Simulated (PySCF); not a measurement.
# Two-component Hartree-Fock for Cf⁵³⁺ (californium, charge +53)

Start: [Kr] 4d9; 4d3/2 filled at m_j = -3/2, -1/2, +1/2, +3/2; 4d5/2 filled at m_j = -3/2, -1/2, +1/2, +3/2, +5/2. Calculated with PySCF 2.14 in an even-tempered Gaussian basis (16 s from 8.3 bohr⁻², ratio 2.8; 14 p from 11 bohr⁻², ratio 2.8; 9 d from 11 bohr⁻², ratio 2.8; 3 f from 46 bohr⁻², ratio 3): generalised Hartree-Fock with the X2C-1e Hamiltonian and a Gaussian nucleus; one run each with spin-orbit coupling (SO) switched off, then screened by Boettger's factors.

```json
{"spinor shell": "1s1/2", "electrons": "2", "ε, spin-free (eV)": "-138558.7", "ε, screened SO (eV)": "-138439.2", "weight of nominal j (screened SO)": "1.000", "rms radius, screened SO (bohr)": "0.0138"}
{"spinor shell": "2s1/2", "electrons": "2", "ε, spin-free (eV)": "-28929.3", "ε, screened SO (eV)": "-28890.8", "weight of nominal j (screened SO)": "1.000", "rms radius, screened SO (bohr)": "0.0561"}
{"spinor shell": "2p1/2", "electrons": "2", "ε, spin-free (eV)": "-24057.9", "ε, screened SO (eV)": "-27992.2", "weight of nominal j (screened SO)": "1.000", "rms radius, screened SO (bohr)": "0.0467"}
{"spinor shell": "2p3/2", "electrons": "4", "ε, spin-free (eV)": "-24057.9", "ε, screened SO (eV)": "-22730.3", "weight of nominal j (screened SO)": "1.000", "rms radius, screened SO (bohr)": "0.0571"}
{"spinor shell": "3s1/2", "electrons": "2", "ε, spin-free (eV)": "-9503.8", "ε, screened SO (eV)": "-9490.8", "weight of nominal j (screened SO)": "1.000", "rms radius, screened SO (bohr)": "0.142"}
{"spinor shell": "3p1/2", "electrons": "2", "ε, spin-free (eV)": "-8144.3", "ε, screened SO (eV)": "-9085.7", "weight of nominal j (screened SO)": "1.000", "rms radius, screened SO (bohr)": "0.135"}
{"spinor shell": "3p3/2", "electrons": "4", "ε, spin-free (eV)": "-8144.3", "ε, screened SO (eV)": "-7813.8", "weight of nominal j (screened SO)": "1.000", "rms radius, screened SO (bohr)": "0.155"}
{"spinor shell": "3d3/2", "electrons": "4", "ε, spin-free (eV)": "-7058.6", "ε, screened SO (eV)": "-7204.6", "weight of nominal j (screened SO)": "1.000", "rms radius, screened SO (bohr)": "0.133"}
{"spinor shell": "3d5/2", "electrons": "6", "ε, spin-free (eV)": "-7058.6", "ε, screened SO (eV)": "-6953.5", "weight of nominal j (screened SO)": "1.000", "rms radius, screened SO (bohr)": "0.138"}
{"spinor shell": "4s1/2", "electrons": "2", "ε, spin-free (eV)": "-4218.7", "ε, screened SO (eV)": "-4214.1", "weight of nominal j (screened SO)": "1.000", "rms radius, screened SO (bohr)": "0.295"}
{"spinor shell": "4p1/2", "electrons": "2", "ε, spin-free (eV)": "-3724.2", "ε, screened SO (eV)": "-4032.0", "weight of nominal j (screened SO)": "1.000", "rms radius, screened SO (bohr)": "0.292"}
{"spinor shell": "4p3/2", "electrons": "4", "ε, spin-free (eV)": "-3724.2", "ε, screened SO (eV)": "-3614.2", "weight of nominal j (screened SO)": "1.000", "rms radius, screened SO (bohr)": "0.329"}
{"spinor shell": "4d3/2", "electrons": "4", "ε, spin-free (eV)": "-3299.8", "ε, screened SO (eV)": "-3346.7", "weight of nominal j (screened SO)": "0.999", "rms radius, screened SO (bohr)": "0.310"}
{"spinor shell": "4d5/2", "electrons": "5", "ε, spin-free (eV)": "-3299.8", "ε, screened SO (eV)": "-3265.6", "weight of nominal j (screened SO)": "0.999", "rms radius, screened SO (bohr)": "0.319"}
```

| quantity | spin-free | screened SO |
| --- | --- | --- |
| E (hartree) | -30883.60176 | -31017.73377 |
| M_J | 5/2 | 5/2 |
| ⟨J²⟩ | 8.750 | 8.750 |
| ⟨L²⟩ | 6.000 | 6.319 |
| ⟨S²⟩ | 0.750 | 1.069 |

Each row is a mean over spinors that exchange with the open shell spreads, by up to 20.139 eV (4p3/2).

Breit and QED terms are absent; they matter most for the inner s and p1/2 levels.

Densities and radii are taken from the X2C orbitals without a picture-change correction, which distorts them close to the nucleus.

Without spin-orbit coupling the j labels of p, d and f shells carry no meaning; the spin-free column gives the mean over the occupied spinors of each nl shell.

Of two timed runs behind this, the shorter took 7.8 s of wall time and the longer 8.3 s, on one thread of AMD EPYC 7R13. The hosts were shared, so the times are rough. Work shared with other runs, such as the integrals, isn't counted.
